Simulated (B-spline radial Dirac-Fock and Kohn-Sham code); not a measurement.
# Two-hole binding energies of Sg⁶⁺

System: seaborgium as Sg⁶⁺ in the configuration 1s2 2s2 2p6 3s2 3p6 3d10 4s2 4p6 4d10 4f14 5s2 5p6 5d10 5f14 6s2 6p6 (predicted ground configuration).

Calculated with an atomic code on a B-spline grid, using Dirac-Fock ΔSCF + Breit + QED. U is the two-hole binding energy less the two single-hole energies, the effective repulsion of the holes after relaxation. Each two-hole energy is an average over J within one jj subconfiguration.

```tsv
holes	E(a) (eV)	E(b) (eV)	E(ab) (eV)	U (eV)
1s⁻²	164816.1	164816.1	332355.1	2722.9
1s⁻¹ 2p1/2⁻¹	164816.1	31866.4	197559.3	876.9
1s⁻¹ 2p3/2⁻¹	164816.1	23997.2	189356.5	543.2
1s⁻¹ 3p3/2⁻¹	164816.1	6439.4	171440.6	185.1
2s⁻²	32898.7	32898.7	66225.1	427.7
2p1/2⁻²	31866.4	31866.4	64321.7	589.0
2p3/2⁻²	23997.2	23997.2	48372.3	377.8
2p1/2⁻¹ 3s⁻¹	31866.4	8807.8	?	?
2p3/2⁻¹ 3s⁻¹	23997.2	8807.8	32971.5	166.5
2p3/2⁻¹ 3d5/2⁻¹	23997.2	5373.6	29529.2	158.4
3d3/2⁻¹ 3d5/2⁻¹	5715.3	5373.6	11216.0	127.1
4f5/2⁻²	867.0	867.0	1784.6	50.5
4f5/2⁻¹ 4f7/2⁻¹	867.0	841.7	1760.4	51.6
5p3/2⁻²	441.0	441.0	909.0	27.1
```

Q: Give the missing two-hole energy and U.

A: E(ab) = 40853.2 eV and U = 179.0 eV.
